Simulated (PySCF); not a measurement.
A series of related molecules.

All values: PBE0/pcSseg-1 (PySCF) at GFN2-xTB geometries, gas phase, one conformer each.

(1) Rank by the highest IAO charge on any atom, lowest value first.
A. `CS(=O)(=O)CO[SiH]1CCC1`
B. `O=S(=O)(O)CO[SiH]1CCC1`
C. `CO[SiH]1CCC1`
D. `FC(F)OCO[SiH]1CCC1`

(2) Rank by the highest Hirshfeld charge on any atom, lowest value first.
A. `ClCCO[SiH]1CCC1`
B. `O=S(O)(CO[SiH]1CCC1)=O`
C. `FC(F)OCO[SiH]1CCC1`
D. `CS(=O)(=O)CO[SiH]1CCC1`

(3) Rank by HOMO–LUMO gap, lowest first.
A. `ClCCO[SiH]1CCC1`
B. `O=S(=O)(O)CO[SiH]1CCC1`
C. `[SiH]1(OCS(=O)(=O)C)CCC1`
D. `[SiH3]SCO[SiH]1CCC1`
E. `O([SiH]1CCC1)COC(F)F`

Answers

(1) D (+1.093 e), C (+1.121 e), A (+1.958 e), B (+2.140 e).

(2) A (+0.386 e), C (+0.421 e), D (+0.528 e), B (+0.570 e).

(3) D (7.25 eV), B (7.47 eV), C (7.85 eV), A (7.99 eV), E (8.44 eV).

All values together:

```csv
SMILES,change,formula,μ (D),HOMO (eV),LUMO (eV),lowest IAO charge (e),highest IAO charge (e),lowest Hirshfeld charge (e),highest Hirshfeld charge (e)
CO[SiH]1CCC1,parent,C4H10OSi,1.31,-7.45,0.89,-0.624 (O),+1.121 (Si),-0.224 (O),+0.422 (Si)
[SiH3]SCO[SiH]1CCC1,H on C replaced by SSiH3,C4H12OSSi2,0.79,-7.09,0.17,-0.612 (O),+1.099 (Si),-0.209 (O),+0.412 (Si)
N#CCO[SiH]1CCC1,H on C replaced by CN,C5H9NOSi,4.05,-7.97,-0.11,-0.613 (O),+1.113 (Si),-0.211 (O),+0.427 (Si)
CS(=O)(=O)CO[SiH]1CCC1,H on C replaced by SO2CH3,C5H12O3SSi,3.25,-7.17,0.67,-0.879 (O),+1.958 (S),-0.318 (O),+0.528 (S)
ClCCO[SiH]1CCC1,H on C replaced by CH2Cl,C5H11ClOSi,2.26,-7.33,0.66,-0.620 (O),+1.092 (Si),-0.219 (O),+0.386 (Si)
O=S(=O)(O)CO[SiH]1CCC1,H on C replaced by SO3H,C4H10O4SSi,1.59,-7.25,0.22,-0.834 (O),+2.140 (S),-0.286 (O),+0.570 (S)
FC(F)OCO[SiH]1CCC1,H on C replaced by OCHF2,C5H10F2O2Si,2.59,-7.98,0.46,-0.620 (O),+1.093 (Si),-0.216 (O),+0.421 (Si)
```

Conformers: `[CH3:1][O:2][SiH:3]1[CH2:4][CH2:5][CH2:6]1` with C1–O2–Si3–C4 180°, O2–Si3–C4–C5 131°, Si3–C4–C5–C6 -15°, C4–C5–C6–Si3 15°, O2–Si3–C6–C5 -119°; `[SiH3:1][S:2][CH2:3][O:4][SiH:5]1[CH2:6][CH2:7][CH2:8]1` with Si1–S2–C3–O4 -54°, S2–C3–O4–Si5 -66°, C3–O4–Si5–C6 -94°, O4–Si5–C6–C7 -119°, Si5–C6–C7–C8 16°, C6–C7–C8–Si5 -16°, O4–Si5–C8–C7 130°; `[N:1]#[C:2][CH2:3][O:4][SiH:5]1[CH2:6][CH2:7][CH2:8]1` with C2–C3–O4–Si5 175°, C3–O4–Si5–C6 95°, O4–Si5–C6–C7 120°, Si5–C6–C7–C8 -15°, C6–C7–C8–Si5 15°, O4–Si5–C8–C7 -130°; `[CH3:1][S:2](=[O:3])(=[O:4])[CH2:5][O:6][SiH:7]1[CH2:8][CH2:9][CH2:10]1` with C1–S2–C5–O6 67°, S2–C5–O6–Si7 44°, C5–O6–Si7–C8 -105°, O6–Si7–C8–C9 -111°, Si7–C8–C9–C10 18°, C8–C9–C10–Si7 -19°, O6–Si7–C10–C9 138°; `[Cl:1][CH2:2][CH2:3][O:4][SiH:5]1[CH2:6][CH2:7][CH2:8]1` with Cl1–C2–C3–O4 69°, C2–C3–O4–Si5 -63°, C3–O4–Si5–C6 -176°, O4–Si5–C6–C7 -132°, Si5–C6–C7–C8 16°, C6–C7–C8–Si5 -16°, O4–Si5–C8–C7 118°; `[O:1]=[S:2](=[O:3])([OH:4])[CH2:5][O:6][SiH:7]1[CH2:8][CH2:9][CH2:10]1` with O1–S2–O4–H 15°, O1–S2–C5–O6 -37°, S2–C5–O6–Si7 15°, C5–O6–Si7–C8 173°, O6–Si7–C8–C9 -138°, Si7–C8–C9–C10 17°, C8–C9–C10–Si7 -17°, O6–Si7–C10–C9 107°; `[F:1][CH:2]([F:3])[O:4][CH2:5][O:6][SiH:7]1[CH2:8][CH2:9][CH2:10]1` with F1–C2–O4–C5 -156°, C2–O4–C5–O6 62°, O4–C5–O6–Si7 55°, C5–O6–Si7–C8 179°, O6–Si7–C8–C9 -130°, Si7–C8–C9–C10 16°, C8–C9–C10–Si7 -16°, O6–Si7–C10–C9 118°.

Task: Give the shifts from the parent, `CO[SiH]1CCC1`.

Result: 
| SMILES | change in μ (D) | change in HOMO (eV) | change in LUMO (eV) |
| --- | --- | --- | --- |
| [SiH3]SCO[SiH]1CCC1 | -0.52 | +0.36 | -0.72 |
| N#CCO[SiH]1CCC1 | +2.74 | -0.52 | -1.00 |
| CS(=O)(=O)CO[SiH]1CCC1 | +1.94 | +0.28 | -0.22 |
| ClCCO[SiH]1CCC1 | +0.95 | +0.12 | -0.23 |
| O=S(=O)(O)CO[SiH]1CCC1 | +0.28 | +0.20 | -0.67 |
| FC(F)OCO[SiH]1CCC1 | +1.28 | -0.53 | -0.43 |

Cost: 7 timed runs behind this (PBE0/pcSseg-1 NMR shielding; inputs of 16 to 22 atoms) took 31 to 82 s of wall time each (median 60 s), on one thread of Arm Neoverse N1 or Intel Xeon Platinum 8259CL. The hosts were shared, so the times are rough.
